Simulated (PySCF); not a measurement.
methylamine (CH5N), singlet, geometry from GFN2-xTB.

PySCF was given this input:
```python
from pyscf import gto, scf, dft, tdscf

mol = gto.M(
    atom='''
C     0.06015742    0.70059241   -0.00131411
N     0.03966195   -0.75172453    0.00299697
H    -0.93451955    1.16943137   -0.01795391
H    -0.46398692   -1.09295311    0.81518120
H    -0.43905591   -1.09816464   -0.82195807
H     0.58603787    1.04291425    0.88931393
H     0.61294631    1.03728935   -0.87767727
''',
    basis='def2-tzvp',
    verbose=4,
)

mf = dft.RKS(mol)
mf.xc = 'b3lyp'
mf.kernel()
td = mf.TDA()
td.nstates = 5
td.kernel()
td.analyze()
```

Q: What is the computed dipole moment (B3LYP/def2-TZVP, TDA (PySCF))?

A: 1.35 D

Q: What is the computed excitation energies found (B3LYP/def2-TZVP, TDA)?

A: 6.06, 7.49, 7.69, 8.73, 8.82 eV (singlets). Methylamine's low excited states are largely Rydberg-like, and def2-TZVP has no diffuse functions to describe them, so these energies come out too high, the upper ones above all. An augmented basis would lower them.

Q: Predict the number of basis functions from B3LYP/def2-TZVP, TDA.

A: 92
